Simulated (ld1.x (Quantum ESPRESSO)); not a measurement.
**Transferability test, ultrasoft potential for actinium (Ac)**

| Quantity | Value |
| --- | --- |
| Element | actinium |
| Generator | ld1.x (Quantum ESPRESSO) 7.5 |
| Type | ultrasoft |
| Functional | revPBE |
| Relativity | non-relativistic |
| Frozen core | [Xe] 4f14 5d10 |
| Valence charge | 11 |
| Reference configuration | 5f0 6s2 6p6 6d1.5 7s1.5 7p0 |
| Partial waves | 6s (bound): rcut 2.30, rcutus 2.70 bohr; 7s (bound): rcut 2.30, rcutus 2.70 bohr; 6p (bound): rcut 2.65, rcutus 3.00 bohr; 7p (bound, empty): rcut 2.65, rcutus 3.00 bohr; 6d (bound): rcut 3.30, rcutus 4.25 bohr; 6d channel at 0.1 Ry: rcut 3.30, rcutus 4.25 bohr; 5f (bound, empty): rcut 1.65, rcutus 1.95 bohr; 5f channel at 0.95 Ry: rcut 1.65, rcutus 1.95 bohr |
| Local potential | all-electron potential smoothed inside 2.25 bohr (lloc = -1) |
| Core correction | a·sin(br)/r model core inside 1.30 bohr |
| Augmentation charge | built from norm-conserving waves at rcut, not smoothed further |

Energies are relative to the spin-unpolarised reference configuration 5f0 6s2 6p6 6d1.5 7s1.5 7p0; without spin polarisation the order of configurations can differ from experiment. Not all tests gave a result: test run stopped at test 4 of 7 (negative rho).

```
  valence configuration  charge  ΔE all-electron (eV)  error AE − PS (meV)
5f0 6s2 6p6 6d1 7s2 7p0       0                 0.109                 -456
5f0 6s2 6p6 6d1 7s1 7p0      +1                 5.447                  +63
5f0 6s2 6p6 6d1 7s0 7p0      +2                15.204                +1053
```

A Bessel basis up to 400 Ry misses an occupied level by 0.64 Ry, so cutoffs and ghosts were not judged. The potential misses its own reference levels by up to 0.7 eV.

Run time: the calculation behind this needed 2.1 s on one thread (processor not recorded).
